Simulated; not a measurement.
A geometry optimisation was started from the structure below. C3H9SiTe (intended: SMILES C[Si](C)(C)[Te]), every atom displaced at random, sigma 0.40 A.

```xyz
14

C     -0.5226     1.4854    -0.4149
Si     0.7796     0.5357     0.9439
C      1.7995    -1.2760    -0.7660
C     -1.3460    -0.6251    -0.0508
Te     0.8229     0.4929     3.2218
H     -0.7108     1.3545    -1.4815
H     -1.9764     2.6249     0.3307
H     -0.0980     2.3373    -0.9082
H      2.4190    -0.4636    -0.5575
H      2.2218    -2.2984    -0.6694
H      1.4057    -0.7573    -1.5591
H     -1.9101    -1.1570     0.6013
H     -0.6781    -1.8422     0.4842
H     -2.2067    -0.4111     0.8255
```
Charge 0, spin multiplicity 2.

Question: Describe the outcome of relaxing it with PBE0/def2-TZVP with def2 ECPs, unrestricted.

Answer: After 29 energy evaluations the energy has fallen by 404.7 kcal/mol and the intended bonds are there. Against the start: No longer counted as bonds: H12–H14 (0.83 → 1.77 Å). Newly counted as bonds: C1–H7 (1.99 → 1.09 Å), Si2–C3 (2.69 → 1.87 Å), Si2–C4 (2.62 → 1.88 Å), C4–H13 (1.49 → 1.09 Å). The end point (Cs): minimum.

Final geometry:
Distances (Å): C1–Si2 1.873, C1–H6 1.095, C1–H7 1.092, C1–H8 1.092, Si2–C3 1.873, Si2–C4 1.876, Si2–Te5 2.516, C3–H9 1.092, C3–H10 1.092, C3–H11 1.095, C4–H12 1.092, C4–H13 1.095, C4–H14 1.092; angles (°): Si2–C1–H6 110.2, Si2–C1–H7 111.0, Si2–C1–H8 111.2, H6–C1–H7 108.4, H6–C1–H8 107.9, H7–C1–H8 107.9, C1–Si2–C3 110.1, C1–Si2–C4 110.7, C1–Si2–Te5 109.8, C3–Si2–C4 110.6, C3–Si2–Te5 109.9, C4–Si2–Te5 105.6, Si2–C3–H9 111.3, Si2–C3–H10 111.0, Si2–C3–H11 110.2, H9–C3–H10 107.9, H9–C3–H11 107.9, H10–C3–H11 108.4, Si2–C4–H12 111.5, Si2–C4–H13 109.3, Si2–C4–H14 111.5, H12–C4–H13 108.0, H12–C4–H14 108.4, H13–C4–H14 108.0.

At the end point <S²> = 0.75. Spin–orbit coupling is left out, which matters for heavy atoms. Bonds are judged by distance (1.2 times the sum of covalent radii, 1.32 for bridging hydrogen, 1.5 where pieces are held stiffly; atoms across a flat four-ring of two O, N, S or halogen bridges, and doubly bridged s-block atoms, are not joined).
